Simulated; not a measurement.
Reactions of H₅NSeSi, SMILES `N[SiH2][SeH]`.

Program: an electronic-structure code. Geometries: PBE0-D4/def2-TZVP. ΔE: electronic, gas phase. CCSD(T)/CBS is the MP2 limit (def2-TZVPP, def2-QZVPP) plus CCSD(T) − MP2 in def2-TZVPP, frozen cores. This one scheme is used for every species. Functionals use def2-TZVPP. def2 core potentials past Kr. For Ga, Se, Te, Ti outer-core shells are correlated without core-valence functions, which leaves a few kJ/mol of doubt a bond. Scalar relativity is left out up to krypton. One conformer a species, not always the lowest.

```json
{"reaction": "`N[SiH2][SeH]` + `C#[C][Ti]([F])([F])[Cl]` → `[F][Ti]([F])([Cl])[SeH]` + `C#C[SiH2]N`", "CCSD(T)/CBS(def2) (kJ/mol)": "?"}
{"reaction": "`N[SiH2][SeH]` + HCl → `Cl[SiH2][SeH]` + NH₃", "CCSD(T)/CBS(def2) (kJ/mol)": "-38"}
{"reaction": "`N[SiH2][SeH]` + `F[SiH2]O[SiH3]` → `F[SiH]([SeH])O[SiH3]` + `N[SiH3]`", "CCSD(T)/CBS(def2) (kJ/mol)": "7"}
{"reaction": "`N[SiH2][SeH]` + `[CH3][Ga]([CH3])[TeH]` → `N[SiH2][TeH]` + `[CH3][Ga]([CH3])[SeH]`", "CCSD(T)/CBS(def2) (kJ/mol)": "11"}
{"reaction": "`N[SiH2][SeH]` + `CC(O)F` → `C[SeH]` + `N[SiH2]C(O)F`", "CCSD(T)/CBS(def2) (kJ/mol)": "?"}
{"reaction": "`N[SiH2][SeH]` + `C[SiH](O)F` → `C[SiH2]N` + `O[SiH](F)[SeH]`", "CCSD(T)/CBS(def2) (kJ/mol)": "13"}
{"reaction": "`N[SiH2][SeH]` + `[OH][AlH2]` → `[OH][AlH][SiH2][SeH]` + NH₃", "CCSD(T)/CBS(def2) (kJ/mol)": "43"}
{"reaction": "`N[SiH2][SeH]` + H₂ → H₂Se + `N[SiH3]`", "CCSD(T)/CBS(def2) (kJ/mol)": "?"}
{"reaction": "`N[SiH2][SeH]` + `C[SiH3]` → `C[SiH2][SiH2][SeH]` + NH₃", "CCSD(T)/CBS(def2) (kJ/mol)": "49"}
{"reaction": "`N[SiH2][SeH]` + `OCO` → `OC(O)[SeH]` + `N[SiH3]`", "CCSD(T)/CBS(def2) (kJ/mol)": "129"}
```

(1) Fill in the missing values. (Best estimate.)

Largest T1 diagnostic: 0.024, for `[F][Ti]([F])([Cl])[SeH]`.

Answers

(1) Computed: `N[SiH2][SeH]` + `C#[C][Ti]([F])([F])[Cl]` → `[F][Ti]([F])([Cl])[SeH]` + `C#C[SiH2]N`: -47.0 kJ/mol; `N[SiH2][SeH]` + `CC(O)F` → `C[SeH]` + `N[SiH2]C(O)F`: +122.7 kJ/mol; `N[SiH2][SeH]` + H₂ → H₂Se + `N[SiH3]`: +55.4 kJ/mol.

Wall-clock times of runs on species here (2 to 12 atoms): PBE0-D4/def2-TZVPP single point (27 runs), 0.05 to 10 s each; MP2/def2-QZVPP single point (19 runs), 9.5 to 53 s each; PBE0-D4/def2-TZVP relaxation (27 runs), 0.15 s to 2.9 min each; PBE0-D4/def2-TZVP vibrational analysis (24 runs), 0.15 s to 3.9 min each. They ran on 2 to 4 threads of various AMD EPYC, Arm Neoverse and Intel Xeon processors (where recorded). Some hosts were shared with other jobs. The program was a development build.
